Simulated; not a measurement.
Program: an electronic-structure code. Geometries: PBE0-D4/def2-TZVP. ΔE: electronic, gas phase. CCSD(T)/CBS is the MP2 limit (def2-TZVPP, def2-QZVPP) plus CCSD(T) − MP2 in def2-TZVPP, frozen cores. DFT in def2-TZVPP. B3LYP here is the variant with VWN-RPA as its local correlation; programs differ in this. Scalar relativity is left out up to krypton. One conformer a species, not always the lowest.

Reaction (redistribution): `[BH2][AlH][OH]` + `C[S][Zn][SH]` → `[BH2][AlH][S]C` + `[OH][Zn][SH]`

Question: Is it downhill or uphill in electronic energy at CCSD(T)/CBS, and by how much? (An estimate is asked.)

Answer: the program gave: Uphill: ΔE = +0.73 eV.

Question: What do these levels give: r2SCAN-D4, r2SCAN0-D4, ωB97X-V, B3LYP, HF/def2-QZVPP, HF/CBS(def2)? (An estimate is asked.)

Answer: Computed: r2SCAN-D4 0.72, r2SCAN0-D4 0.77, ωB97X-V 0.74, B3LYP 0.79, HF/def2-QZVPP 0.86, HF/CBS(def2) 0.86 eV.

Largest T1 diagnostic among the species: 0.016.

From r2SCAN to r2SCAN0 (25 % exact exchange), in def2-TZVPP and without D4, ΔE moves by +0.05 eV. At CCSD(T), def2-SVP lies +0.04 eV from the extrapolated value and def2-TZVPP −0.02 eV.

Wall-clock times of runs on species here (5 to 10 atoms): CCSD(T)/def2-SVP single point (2 runs), 0.9 to 3.7 s each on 2 threads; PBE0-D4/def2-TZVP vibrational analysis (4 runs), 43 s to 3.2 min each on 2 to 4 threads. They ran on various AMD EPYC, Arm Neoverse and Intel Xeon processors (where recorded). Some hosts were shared, and the program was a development build.
